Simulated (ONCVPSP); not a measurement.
## protactinium (Pa): one change to an ONCV potential, before and after

```
Element                 : Pa (Z = 91)
Generator               : ONCVPSP 4.0.1
Type                    : optimised norm-conserving Vanderbilt (ONCV)
Functional              : PBE
Relativity              : scalar-relativistic
Frozen core             : [Xe] 4f14
Valence charge          : 23
Reference configuration : 5d10 5f2 6s2 6p6 6d2 7s1
Partial waves           : 6s+7s: rc 2.75 bohr, ncon 3, nbas 6, qcut 3.5 1/bohr, 2 projectors; 6p: rc 2.30 bohr, ncon 3, nbas 6, qcut 6.6 1/bohr, 2 projectors, debl 2 Ha; 5d+6d: rc 1.25 bohr, ncon 4, nbas 8, qcut 14.8 1/bohr, 3 projectors, debl 2.8 Ha; 5f: rc 1.95 bohr, ncon 5, nbas 9, qcut 10.3 1/bohr, 2 projectors, debl 1.3 Ha
Local potential         : polynomial inside 0.95 bohr (lpopt 5, dvloc0 0 Ha)
Core correction         : Teter function, fcfact 2.75, rcfact 1.05
```

All-electron outer shells of the reference configuration (PBE, scalar-relativistic, ld1.x):

```
shell  level (eV)  outermost node (bohr)  outermost maximum (bohr)
   5p     -196.14                   0.41                      0.71
   5d      -92.31                   0.43                      0.82
   6s      -44.83                   0.80                      1.39
   6p      -21.64                   0.91                      1.65
   7s       -3.84                   1.80                      3.58
   6d       -1.92                   1.10                      2.49
   5f       -1.58                   0.45                      1.11
```

Change: all radii but the core radius scaled by about 1.12 (s 3.06, p 2.56, d 1.40, f 2.18 bohr); local potential polynomial inside 1.06 bohr (lpopt 5, dvloc0 0 Ha).

Cutoffs: the cutoffs (Ha) at which the residual kinetic energy of the hardest occupied pseudo-wave falls to 1 and 0.1 mHa per electron; they do not see the model core or the augmentation charge, which bear on the density cutoff. Errors are all-electron minus pseudo energies relative to the spin-unpolarised reference configuration.

How do hardness, ghosts and transferability respond?

The potential gets harder (40 Ha and 60 Ha → 58 Ha and 75 Ha); both files keep a bound ghost (p, s); the lowest positive-energy flag moves from s at 33.4 eV to none; of the 3 tests that both files solve, the error grows in 1 and shrinks in 0 by more than 15 % and 0.3 meV (median size 0.5 → 0.5 meV).

```tsv
quantity	base	changed
cutoff, loose	40 Ha	58 Ha
cutoff, tight	60 Ha	75 Ha
loose cutoff by channel	s 3.0 Ha, p 14 Ha, d 40 Ha, f 36 Ha	s 3.3 Ha, p 11 Ha, d 58 Ha, f 32 Ha
bound ghosts	s, p	s, p
GHOST(+) flags under 300 eV	s at 33.4 eV	none
tests with a reliable result	3 of 4	3 of 4
error for 5d10 5f2 6s2 6p6 6d1 7s2, meV [ΔE -1.86 eV]	+0.5	+0.5
error for 5d10 5f2 6s2 6p6 6d1 7s1, meV [ΔE 4.73 eV]	-0.1	0.0
error for 5d10 5f2 6s2 6p6 6d2 7s0, meV [ΔE 6.13 eV]	-4.1	-4.8
rms error of d²Exc/dni dnj with the model core, mHa	3.00	3.10
```

 A true bound ghost makes a file unfit for plane-wave use even where its test errors are small: the radial tests pick states by their node count and pass the ghost by.

Run times: of two timed runs behind this, the shorter took 9 s of wall time and the longer 9.3 s, on one thread (processor not recorded).
